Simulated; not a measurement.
`B[SiH](B)O` + `CN[SiH3]` → `BN(C)[SiH3]` + `B[SiH2]O` at 500 K and 1 bar (cleavage of the B–Si bond).

Program: an electronic-structure code. Geometries: PBE0-D4/def2-TZVP. ΔE: electronic, gas phase. CBS: MP2 limit from def2 TZ/QZ plus the TZ coupled-cluster correction, frozen cores. Each species was taken in one conformer, which may not be the lowest.

| species | CCSD(T)/CBS energy (Eh) | H − E (kJ/mol) | S (J/(mol·K)) |
| --- | --- | --- | --- |
| `B[SiH](B)O` | -417.41590 | 212.7 | 407.5 |
| `CN[SiH3]` | -386.04948 | 244.7 | 351.8 |
| `BN(C)[SiH3]` | -411.47782 | 284.7 | 385.1 |
| `B[SiH2]O` | -392.05150 | 169.7 | 351.6 |

H − E and S are ideal-gas, rigid-rotor, harmonic terms from PBE0-D4/def2-TZVP, for one conformer and one mirror image of each species. 1 Eh = 2625.50 kJ/mol, R = 8.31446 J/(mol·K).

**Question.** By hand: ΔE, ΔH, ΔS and ΔG.

**Answer.** ΔE = (-411.47782) + (-392.05150) − (-417.41590) − (-386.04948) = -0.06394 Eh = -167.9 kJ/mol. Δ(H − E) = 284.7 + 169.7 − 212.7 − 244.7 = -3.0, so ΔH = -170.9 kJ/mol. ΔS = 385.1 + 351.6 − 407.5 − 351.8 = -22.6 J/(mol·K). ΔG = -170.9 − 500 × (-22.6)/1000 = -159.6 kJ/mol.

**Question.** By hand: the equilibrium constant, and the temperature at which ΔG would vanish if ΔH and ΔS stayed fixed.

**Answer.** log₁₀ K = −ΔG/(RT ln 10) = 16.7. ΔG = 0 at ΔH/ΔS = 7562 K, far beyond where these terms or the molecules hold.

ΔH outweighs TΔS. A doubt of 5 kJ/mol in ΔE shifts log₁₀ K by 0.5 here. Other conformers and mirror images would add mixing entropy, several J/(mol·K) or more a flexible species. These are equilibria of isolated gas molecules and say nothing of rates. Largest T1 diagnostic: 0.014 (customary marks: 0.02 for closed shells, 0.045 for open ones).

Wall times of runs on species here (8 to 12 atoms): PBE0-D4/def2-TZVP relaxation (4 runs), 19 to 77 s each; PBE0-D4/def2-TZVP vibrational analysis (4 runs), 49 s to 3.8 min each. They ran on 2 threads of Arm Neoverse V2 or Intel Xeon Platinum 8259CL (where recorded). Some hosts were shared, so the times are rough. The program was a development build.
